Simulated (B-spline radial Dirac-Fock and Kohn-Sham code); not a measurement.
## 5f7/2 photoionisation of Md⁷⁺ near threshold

System: Md⁷⁺, [Rn] 5f8. The computed 5f7/2 threshold is 117.3 eV; without correlation, outer thresholds are uncertain by 1 to 2 eV. With an open shell the threshold is an average over the terms of the final ion.

Method: a relativistic central-field model (Hartree-Slater potential of the initial state, Latter tail, multipole expansion of the photon field, Dirac-Fock thresholds). Computed with an atomic code on a B-spline grid. Interchannel coupling and autoionising resonances are not included, so magnitudes near threshold are approximate.

```
kinetic energy (eV)  σ (Mb)      β
                1.5    7.64   0.31
                1.9    7.55   0.31
                2.3    7.44   0.31
                2.9    7.29   0.30
                3.7    7.12   0.30
                4.6    6.90   0.30
                5.7    6.64   0.30
                7.2    6.32   0.30
                9.0    5.94   0.31
               11.2    5.50   0.32
               14.0    4.98   0.34
               17.5    4.39   0.37
               21.9    3.75   0.41
               27.4    3.06   0.46
               34.2    2.37   0.54
               42.8    1.70   0.66
               53.5    1.11   0.82
               66.9   0.631   1.05
               83.7   0.294   1.38
              104.7   0.107   1.70
              130.9  0.0443   0.50
              163.6  0.0610  -0.99
              204.6   0.112  -0.65
              255.8   0.163  -0.23
              319.9   0.193   0.08
              400.0   0.198   0.33
```

The cross section has a minimum of 0.044 Mb near 131 eV kinetic energy, a Cooper minimum, where a dipole matrix element changes sign; it needs a radial node in the bound orbital. It is largest at the lowest energy, 7.64 Mb. β ranges from -0.99 (at 163.6 eV) to 1.70.

Run: 10 s of CPU time on 1 thread of Neoverse-N1 (shared host), peak memory 0.43 GiB.
